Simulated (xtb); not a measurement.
C₈H₉, charge +1, singlet, at a GFN2-xTB geometry (a state made from the parent by changing its charge); GFN2-xTB run with xtb.

Here is a job for xtb.
```
$ xtb mol.xyz --gfn 2 --chrg 1 --hess --json

# file mol.xyz
17

C     -2.84464279     0.04649701     0.04060644
C     -1.48483725     0.02225562     0.02242319
C     -0.76721335    -1.12416684    -0.46941049
C      0.59476820    -1.13705917    -0.48473511
C      1.33864793    -0.02942992    -0.01831570
C      2.80491693    -0.04042694    -0.03932069
C      0.64740215     1.10710817     0.46627047
C     -0.71265377     1.14338300     0.49109166
H     -3.42911114    -0.79014362    -0.31122033
H     -3.38924429     0.90372228     0.40659655
H     -1.33265729    -1.97290228    -0.82446482
H      1.12585374    -2.00167110    -0.85463579
H      3.21163936    -1.01549099    -0.29212431
H      3.20888197     0.29839456     0.91641367
H      3.16210023     0.68717761    -0.77495889
H      1.22144110     1.95096191     0.82007961
H     -1.23723184     2.01098602     0.86265594
```

What the program printed (banner, timings and long lists left out):

```
   ID    Z sym.   atoms
    1    6 C      1-8
    2    1 H      9-17

           -------------------------------------------------
          |                Calculation Setup                |
           -------------------------------------------------

           -------------------------------------------------
          |                 G F N 2 - x T B                 |
           -------------------------------------------------

          ...................................................
          :                      SETUP                      :
          :.................................................:
          :  # basis functions                  41          :
          :  # atomic orbitals                  41          :
          :  # shells                           25          :
          :  # electrons                        40          :
          :  max. iterations                   250          :
          :  Hamiltonian                  GFN2-xTB          :
          :  restarted?                      false          :
          :  GBSA solvation                  false          :
          :  PC potential                    false          :
          :  electronic temp.          300.0000000     K    :
          :  accuracy                    1.0000000          :
          :  -> integral cutoff          0.2500000E+02      :
          :  -> integral neglect         0.1000000E-07      :
          :  -> SCF convergence          0.1000000E-05 Eh   :
          :  -> wf. convergence          0.1000000E-03 e    :
          :  Broyden damping             0.4000000          :
          :  net charge                          1          :
          :  unpaired electrons                  0          :
          ...................................................

 iter      E             dE          RMSdq      gap      omega  full diag
   1    -21.5983035 -0.215983E+02  0.526E+00    2.47       0.0  T
   2    -21.6216232 -0.233197E-01  0.305E+00    1.84       1.0  T
   3    -21.5746052  0.470180E-01  0.209E+00    2.54       1.0  T
   4    -21.6236553 -0.490501E-01  0.658E-01    1.93       1.0  T
   5    -21.6318505 -0.819512E-02  0.226E-01    2.04       1.0  T
   6    -21.6326451 -0.794691E-03  0.673E-02    2.04       1.0  T
   7    -21.6326605 -0.153408E-04  0.424E-02    2.04       1.0  T
   8    -21.6326739 -0.134382E-04  0.144E-02    2.04       1.7  T
   9    -21.6326754 -0.151226E-05  0.229E-03    2.04      10.6  T
  10    -21.6326755 -0.417683E-07  0.753E-04    2.04      32.2  T
  11    -21.6326755 -0.447690E-08  0.347E-04    2.04      69.8  T

   *** convergence criteria satisfied after 11 iterations ***

         :::::::::::::::::::::::::::::::::::::::::::::::::::::
         ::                     SUMMARY                     ::
         :::::::::::::::::::::::::::::::::::::::::::::::::::::
         :: total energy             -21.225353715323 Eh    ::
         :: gradient norm              0.000047925110 Eh/a0 ::
         :: HOMO-LUMO gap              2.037240196336 eV    ::
         ::.................................................::
         :: SCC energy               -21.632666703836 Eh    ::
         :: -> isotropic ES            0.086041723792 Eh    ::
         :: -> anisotropic ES         -0.019541086157 Eh    ::
         :: -> anisotropic XC          0.021152581477 Eh    ::
         :: -> dispersion             -0.011327711879 Eh    ::
         :: repulsion energy           0.407312988514 Eh    ::
         :: add. restraining           0.000000000000 Eh    ::
         :: total charge               1.000000000000 e     ::
         :::::::::::::::::::::::::::::::::::::::::::::::::::::

           -------------------------------------------------
          |                Numerical Hessian                |
           -------------------------------------------------
step length          :   0.00500
SCC accuracy         :   0.30000
Hessian scale factor :   1.00000
frozen atoms in %    :   0.00000    0
[...]
  33:  0.00  34:  0.00  35:  0.00  36:  0.00  37:  0.00  38:  0.00  39:  0.00  40:  0.00
  41:  0.00  42:  0.00  43:  0.00  44:  0.00  45:  0.00  46:  0.00  47:  0.00  48:  0.00
  49:  0.00  50:  0.00  51:  0.00
 output can be read by thermo (or use thermo option).
 writing <g98.out> molden fake output.
 recommended (thermochemical) frequency scaling factor: 1.0
Molecule has no symmetry elements
It seems to be the C1 point group
           -------------------------------------------------
          |             Thermodynamic Functions             |
           -------------------------------------------------

c1  symmetry found (for desy threshold:  0.10E+00) used in thermo

          ...................................................
          :                      SETUP                      :
          :.................................................:
          :  # frequencies                          44      :
          :  # imaginary freq.                       1      :
          :  linear?                             false      :
          :  only rotor calc.                    false      :
          :  symmetry                               c1      :
          :  rotational number                       1      :
          :  scaling factor                  1.0000000      :
          :  rotor cutoff                   50.0000000 cm⁻¹ :
          :  imag. cutoff                  -20.0000000 cm⁻¹ :
          :.................................................:

    mode    ω/cm⁻¹     T·S(HO)/kcal·mol⁻¹    T·S(FR)/kcal·mol⁻¹   T·S(vib)
   ------------------------------------------------------------------------
       1     93.88    -1.06662 ( 92.55%)    -0.86971 (  7.45%)    -1.05196
       2    222.97    -0.57687 ( 99.75%)    -0.61358 (  0.25%)    -0.57696
   ------------------------------------------------------------------------

   temp. (K)  partition function   enthalpy   heat capacity  entropy
                                   cal/mol     cal/K/mol   cal/K/mol   J/K/mol
 298.15  VIB   14.8                 2613.938     21.624     14.077
         ROT  0.275E+06              888.752      2.981     27.868
         INT  0.407E+07             3502.690     24.605     41.945
         TR   0.104E+28             1481.254      4.968     39.850
         TOT                        4983.9443    29.5727    81.7951   342.2308

       T/K    H(0)-H(T)+PV         H(T)/Eh          T*S/Eh         G(T)/Eh
   ------------------------------------------------------------------------
    298.15    0.794242E-02    0.146324E+00    0.388635E-01    0.107460E+00
   ------------------------------------------------------------------------

         :::::::::::::::::::::::::::::::::::::::::::::::::::::
         ::                  THERMODYNAMIC                  ::
         :::::::::::::::::::::::::::::::::::::::::::::::::::::
         :: total free energy         -21.117893465679 Eh   ::
         ::.................................................::
         :: total energy              -21.225353716313 Eh   ::
         :: zero point energy           0.138381338313 Eh   ::
         :: G(RRHO) w/o ZPVE           -0.030921087679 Eh   ::
         :: G(RRHO) contrib.            0.107460250633 Eh   ::
         :::::::::::::::::::::::::::::::::::::::::::::::::::::
imag cut-off (cm-1) :    5.00
 found            1  significant imaginary frequency
 writing imag mode distorted coords to xtbhess.xyz
 for further optimization.

           -------------------------------------------------
          | TOTAL ENERGY              -21.225353716313 Eh   |
          | TOTAL ENTHALPY            -21.079029957155 Eh   |
          | TOTAL FREE ENERGY         -21.117893465679 Eh   |
          | GRADIENT NORM               0.000048465984 Eh/α |
          | HOMO-LUMO GAP               2.037270384564 eV   |
           -------------------------------------------------

normal termination of xtb
```
